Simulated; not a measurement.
Harmonic frequencies (cm⁻¹) at PBE0-D4/def2-TZVP from the program: 130, 208, 287, 333, 402, 456, 468, 514, 558, 683, 767, 857, 893, 1004, 1089, 1182, 1438, 1919, 2591, 2776, 3200.

Which molecule is it?
A. `CSC#C[SeH]`
B. `F[C@H]1C[C@@H]1[AlH2]`
C. `Cl[B]1B[CH2][AlH]1`
D. `NB1O[SiH]1F`

C.

Wall times of runs on species here: PBE0-D4/def2-TZVP vibrational analysis (4 runs), 1.7 to 2.5 min each. They ran on 2 to 4 threads of Arm Neoverse V2 or Intel Xeon Platinum 8581C (where recorded). Some shared hosts; development build.
